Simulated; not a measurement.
Reactions of CH₄ClGeI, SMILES `[CH3][GeH]([Cl])[I]`.

Computed with an electronic-structure code on PBE0-D4/def2-TZVP structures; ΔE is electronic, products minus reactants. CBS: MP2 limit from def2 TZ/QZ plus the TZ coupled-cluster correction, frozen cores. This one scheme is used for every species, atoms too. Functionals use def2-TZVPP. Open shells (•) are unrestricted, without spin–orbit coupling. Spin–orbit coupling would lower the free atoms: strongly for I. def2 core potentials past Kr. For Ge, I, W outer-core shells are correlated without core-valence functions, so the limit isn't a true one: a few kJ/mol of doubt a bond, and 10 to 20 or more in all where bonds break to atoms. Scalar relativity is left out up to krypton. One conformer a species, not always the lowest.

```
                                                                                           reaction  r2SCAN-D4 (eV)  PBE0-D4 (eV)  ωB97M-V (eV)  CCSD(T)/CBS(def2) (eV)
                                                     `[CH3][GeH]([Cl])[I]` → `[CH3][GeH][Cl]`• + I•            3.22          3.28          3.18                    3.46
                    `[CH3][GeH]([Cl])[I]` + `FC1[SiH2]C1=S` → `[F][GeH]([Cl])[I]` + `CC1[SiH2]C1=S`           -1.24         -1.21         -1.26                   -1.29
                                        `[CH3][GeH]([Cl])[I]` + CH₃SH → `C[S][GeH]([CH3])[Cl]` + HI            0.42          0.43          0.42                    0.43
                                                `[CH3][GeH]([Cl])[I]` + H₂ → `[CH3][GeH2][I]` + HCl            0.66          0.61          0.61                    0.61
                                           `[CH3][GeH]([Cl])[I]` + H–F → `[CH3][GeH]([F])[Cl]` + HI            0.14          0.27          0.14                    0.26
                                                 `[CH3][GeH]([Cl])[I]` + H₂ → `[Cl][GeH2][I]` + CH₄           -0.22         -0.24         -0.23                   -0.19
`[CH3][GeH]([Cl])[I]` + `C[O][W](=[NH])(=[NH])[OH]` → `C[O][W](=[NH])(=[NH])[O]C` + `[Cl][GeH2][I]`            0.98          0.98          1.00                    1.03
                                                       `[CH3][GeH]([Cl])[I]` → `ClI` + `[CH3][GeH]`            4.39          4.32          4.15                    4.20
                                                       `[CH3][GeH]([Cl])[I]` → `[CH3][Ge][Cl]` + HI            2.11          2.10          1.94                    2.03
                                     `[CH3][GeH]([Cl])[I]` + `FCCI` → `[CH3][GeH2][Cl]` + `FC(I)CI`            1.37          1.42          1.42                    1.40
```

Largest T1 diagnostic: 0.020, for `C[O][W](=[NH])(=[NH])[OH]`.

Wall-clock times of runs on species here (2 to 15 atoms): PBE0-D4/def2-TZVPP single point (23 runs), 0.05 to 13 s each on 2 to 4 threads, plus one NVIDIA H100 GPU for 2 of the runs; B97M-V/def2-TZVPP single point (23 runs), 0.15 to 25 s each on 2 to 4 threads, plus one NVIDIA H100 GPU for 2 of the runs; PBE0-D4/def2-TZVP relaxation (23 runs), 0.15 s to 5.1 min each on 2 to 4 threads, plus one NVIDIA H100 GPU for 2 of the runs; PBE0-D4/def2-TZVP vibrational analysis (23 runs), 0.15 s to 8.4 min each on 2 to 4 threads, plus one NVIDIA H100 GPU for 2 of the runs. They ran on various AMD EPYC, Arm Neoverse and Intel Xeon processors (where recorded). Some hosts and some GPUs were shared, and the program was a development build.
